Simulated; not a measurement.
Values are calculated unless marked as measured or tabulated.
Species: At-. Configuration: [Rn]. Level of theory: scalar-relativistic Kohn-Sham, LDA (Slater exchange, Perdew-Wang correlation), spin-polarised, spherical densities, point nucleus; Watson sphere of charge +1 and radius 4.06 bohr (a radial shooting solver on a logarithmic mesh with Libxc functionals).

X-ray form factor f0, the Fourier transform of the density (f0(0) = 86):

sin(theta)/lambda (1/angstrom),f0 (electrons)
0.05,84.423
0.1,80.551
0.15,75.931
0.2,71.481
0.25,67.418
0.3,63.686
0.4,56.952
0.5,51.051
0.6,45.965
0.8,37.925
1,31.808
1.25,25.770
1.5,21.204
2,15.843

The run behind this needed 0.55 s of wall time on one thread (processor not recorded).
